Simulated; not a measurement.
Effect of the nuclear size on neutral einsteinium, [Rn] 5f11 7s2. Method: Dirac Kohn-Sham, LDA (Slater exchange, Perdew-Wang correlation), spin-unpolarised, spherical densities, finite nucleus; open shells are shared between the two j in proportion to 2j + 1; Fermi nuclear charge, rms radius 5.85 fm; computed with a radial shooting solver on a logarithmic mesh with Libxc functionals. The rms radius is varied about that value; shifts are against it.

rms radius (fm)  total energy shift (eV)  density at nucleus (e/bohr^3)  1s1/2 shift (meV)  2s1/2 shift (meV)  6s1/2 shift (meV)  6p1/2 shift (meV)  7s1/2 shift (meV)  5f7/2 shift (meV)  7p1/2 (empty) shift (meV)
5.1894                              -153                      1.209e+07             -57800             -10500              -35.2             -0.083              -1.58               4.96                       1.02
5.2889                              -130                      1.194e+07             -49200              -8960              -30.0             -0.072              -1.35               4.22                      0.871
5.8505                                 0                      1.115e+07              0.000              0.000              0.000              0.000              0.000              0.000                      0.000
6.1372                              68.1                       1.08e+07              25700               4690               15.7              0.043              0.703              -2.21                     -0.455
7.2839                               351                      9.614e+06             133000              24100               80.7              0.259               3.62              -11.4                      -2.34

Slopes of the eigenvalues against <r^2> in GHz/fm^2, as finite differences over the two radii next to the reference (eigenvalue slopes, not the field-shift constants of lines): 1s1/2 1870000, 2s1/2 341000, 6s1/2 1140, 6p1/2 2.87, 7s1/2 51.1, 5f7/2 -160, 7p1/2 (empty) -33.1.

Timing: 5 timed runs behind this needed 0.24 s of wall time each, on one thread (processor not recorded).
